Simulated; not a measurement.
Reactions of C$_{2}$H$_{5}$NOSi (`OC1N=C1[SiH3]`).

Isolated molecules relaxed with PBE0-D4/def2-TZVP; ΔE leaves out vibrations. CCSD(T)/CBS adds triple-zeta CCSD(T) − MP2 to the extrapolated MP2 energy (def2 sets, frozen cores). This one scheme is used for every species, atoms too. Functionals use def2-TZVPP. B3LYP here is the variant with VWN-RPA as its local correlation; programs differ in this. Open shells (•) are unrestricted, without spin–orbit coupling. Spin–orbit coupling would lower the free atoms: a little for C, O, Si. Each species was taken in one conformer, which may not be the lowest.

```
                                     reaction  r2SCAN-D4 (kcal/mol)  B3LYP-D4 (kcal/mol)  CCSD(T)/CBS(def2) (kcal/mol)
`OC1N=C1[SiH3]` → 2 C• + 5 H• + N• + O• + Si•                 888.2                887.6                         886.5
  `OC1N=C1[SiH3]` + H₂ → `[SiH3]C1=NC1` + H₂O                 -15.9                -16.7                         -18.8
              `OC1N=C1[SiH3]` → `CO[SiH2]C#N`                 -62.2                -66.4                         -67.2
`OC1N=C1[SiH3]` + NH₃ → `NC1N=C1[SiH3]` + H₂O                  -1.3                 -1.5                          -2.7
            `OC1N=C1[SiH3]` → `O[SiH2]C1=NC1`                 -34.3                -34.2                         -35.8
```

Largest T1 diagnostic: 0.012, for `CO[SiH2]C#N`.

Wall-clock times of runs on species here (2 to 11 atoms): PBE0-D4/def2-TZVPP single point (8 runs), 0.05 to 3.9 s each; CCSD(T)/def2-TZVPP single point (8 runs), 0.1 s to 2.7 min each. They ran on 2 to 4 threads of various AMD EPYC, Arm Neoverse and Intel Xeon processors (where recorded). Some hosts were shared, so the times are rough. The program was a development build.
